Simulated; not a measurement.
## A basis-limit estimate, worked out

An elementary step of CH$_{7}$BO$_{2}$, singlet (CH₅BO ([BH2][O][CH3]) + H₂O → BH₃O ([BH2][OH]) + CH₄O ([CH3][OH]) (still joined by a long B–O bond); B–O, H–O broken or loosened, B–O, O–H formed or tightened). “Start” and “end” are the PBE0-D4/def2-TZVP structures reached by relaxing down either side of its saddle point, with the molecules still in contact.

Computed with an electronic-structure code (basis: def2-TZVPP and def2-QZVPP); correlated methods freeze the cores.

Energies in eV:

| quantity | end | start |
| --- | --- | --- |
| Hartree–Fock, triple zeta (X = 3) | -5890.29817 | -5890.40183 |
| Hartree–Fock, quadruple zeta (X = 4) | -5890.58802 | -5890.69543 |
| MP2 correlation, X = 3 | -21.52720 | -21.37634 |
| MP2 correlation, X = 4 | -23.10362 | -22.95880 |
| CCSD(T) correlation, X = 3 | -23.20273 | -23.06452 |

**Question.** Work out the step energy at the basis limit: extrapolate Hartree–Fock as E(X) = E∞ + A exp(−7.88 √X) and the MP2 correlation as E(X) = E∞ + B X^−2.97 (the exponents that Neese and Valeev fitted for def2-TZVPP and QZVPP), then add CCSD(T) − MP2 in triple zeta.

**Answer.** Each step is linear, so take the differences first (end − start): Hartree–Fock 0.10366 (X = 3) and 0.10741 (X = 4); MP2 correlation -0.15086 and -0.14482; CCSD(T) correlation -0.13821.
Two points give E∞ = E(4) + w [E(4) − E(3)], with w = 1/(exp(7.88 (2 − √3)) − 1) = 0.1377 for Hartree–Fock and w = 1/((4/3)^2.97 − 1) = 0.7407 for the correlation.
Hartree–Fock: 0.10741 + 0.1377 × 0.00375 = 0.1079 eV.
MP2 correlation: -0.14482 + 0.7407 × 0.00604 = -0.1403 eV.
CCSD(T) − MP2: -0.13821 − (-0.15086) = 0.0126 eV.
Sum: 0.1079 + (-0.1403) + 0.0126 = -0.0198 eV, or -0.46 kcal/mol. Plain CCSD(T) in triple zeta gives -0.0345 eV, so the larger basis shifts the result by 0.0147 eV.

The T1 diagnostic stays at or below 0.013.

Labels in which every atom is bracketed show which atoms are joined, not bond orders.

For scale, one of the runs: CCSD(T)/def2-TZVPP, 222 basis functions, launched by `dft run in.yaml --threads 4 --pin off --events-out ev --progress --plain --max-ram 9574MiB`. Hardware: 4 CPU threads of an Arm Neoverse V1, shared host. Wall time 70 s; peak host memory 3.7 GiB.
